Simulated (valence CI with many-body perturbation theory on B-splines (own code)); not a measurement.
Results of a calculation; reference values are marked as such.
Energy levels of Ds78+

Level of theory: configuration interaction combined with many-body perturbation theory (CI+MBPT): four valence electrons over a frozen Dirac-Fock core [Ar] 3d10, radial functions for each j: 9 s, 9 p, 8 d, 6 f, 3 g, 1 h, with the one-electron correlation potential Σ1 (screened to all orders), the two-electron term Σ2, the three-electron term Σ3, Breit, model QED; selected single and double excitations, second order for the rest, scaled by the run's own slope (own B-spline code, finite nucleus).

No measured spectrum was set against this ion. As an estimate, large intervals hold to a few tenths of a per cent, small ones and those within an open d or f shell to about a per cent.

Levels 1 to 33 of 33, with energies above the lowest level, (4s^2 4p1/2^2) J=0. "Leading %" is the weight of the configuration and term that name the level; weights of strongly mixed levels are sums over their largest components and can fall short, so below about 35 % the name and the second component can differ from the true leading terms, or belong to a minority configuration. In the jj column 3d3/2^4 stands for four electrons in 3d with j = 3/2.

```csv
No.,Configuration,Term,J,E (× 10³ cm⁻¹),Leading %,g,Leading jj
1,4s²4p²,³P,0,0.00,67,,4s^2 4p1/2^2 (100 %)
2,4s²4p²,³P,1,6855.6,100,1.489,4s^2 4p1/2 4p3/2 (100 %)
3,4s²4p²,¹D,2,6910.2,66,1.154,4s^2 4p1/2 4p3/2 (100 %)
4,4s4p³,³P°,2,8506.3,49,1.497,4s 4p1/2^2 4p3/2 (99 %)
5,4s4p³,¹P°,1,8698.8,30,1.119,4s 4p1/2^2 4p3/2 (94 %)
6,4s²4p4d,³F°,2,9168.8,75,0.750,4s^2 4p1/2 4d3/2 (100 %)
7,4s²4p4d,³D°,1,9447.7,48,0.840,4s^2 4p1/2 4d3/2 (94 %)
8,4s²4p4d,³P°,2,10570,48,1.279,4s^2 4p1/2 4d5/2 (99 %)
9,4s²4p4d,³F°,3,10590,47,1.099,4s^2 4p1/2 4d5/2 (100 %)
10,4s4p²4d,³D,1,10838,48,0.471,4s 4p1/2^2 4d3/2 (100 %)
11,4s4p²4d,³D,2,10898,30,1.101,4s 4p1/2^2 4d3/2 (99 %)
12,4s4p²4d,³D,3,12203,39,1.326,4s 4p1/2^2 4d5/2 (98 %)
13,4s4p²4d,³D,2,12317,26,1.039,4s 4p1/2^2 4d5/2 (99 %)
14,4s²4p4f,³G,3,12999,73,0.811,4s^2 4p1/2 4f5/2 (100 %)
15,4s²4p4f,³F,2,13095,45,0.878,4s^2 4p1/2 4f5/2 (99 %)
16,4s²4p4f,³D,3,13463,53,1.192,4s^2 4p1/2 4f7/2 (99 %)
17,4s²4p4f,³G,4,13470,42,1.071,4s^2 4p1/2 4f7/2 (100 %)
18,4s²4p²,³P,2,13819,65,1.315,4s^2 4p3/2^2 (99 %)
19,4s²4p²,¹S,0,13943,67,,4s^2 4p3/2^2 (99 %)
20,4s4p²4f,³F°,2,14674,46,0.647,4s 4p1/2^2 4f5/2 (100 %)
21,4s4p²4f,³F°,3,14698,30,1.048,4s 4p1/2^2 4f5/2 (99 %)
22,4s4p²4f,³F°,4,15110,40,1.243,4s 4p1/2^2 4f7/2 (100 %)
23,4s4p²4f,³F°,3,15167,26,1.013,4s 4p1/2^2 4f7/2 (99 %)
24,4s4p³,³D°,2,15282,49,1.548,4s 4p1/2 4p3/2^2 (98 %)
25,4s4p³,³D°,3,15420,98,1.314,4s 4p1/2 4p3/2^2 (98 %)
26,4s4p³,³P°,0,15487,95,,4s 4p1/2 4p3/2^2 (95 %)
27,4s4p³,³P°,1,15608,36,1.302,4s 4p1/2 4p3/2^2 (95 %)
28,4s4p³,¹D°,2,15616,71,1.083,4s 4p1/2 4p3/2^2 (92 %)
29,4s4p³,³S°,1,15640,30,1.326,4s 4p1/2 4p3/2^2 (99 %)
30,4s²4p4d,³D°,2,16260,49,1.049,4s^2 4p3/2 4d3/2 (91 %)
31,4s²4p4d,³F°,3,16276,51,1.065,4s^2 4p3/2 4d3/2 (98 %)
32,4s²4p4d,³P°,0,16287,95,,4s^2 4p3/2 4d3/2 (95 %)
33,4s²4p4d,³P°,1,16289,53,1.080,4s^2 4p3/2 4d3/2 (95 %)
```

The ionisation energy to 4s²4p ²P°1/2 of the next ion comes out as 7237.3 eV (NIST: 7230 ± 120 eV (theoretical)). All 33 levels together are meant to be complete up to 16927 × 10³ cm⁻¹.

The calculation behind this needed 48 s of wall time on one thread of Arm Neoverse V1. The host was shared, so the time is rough.
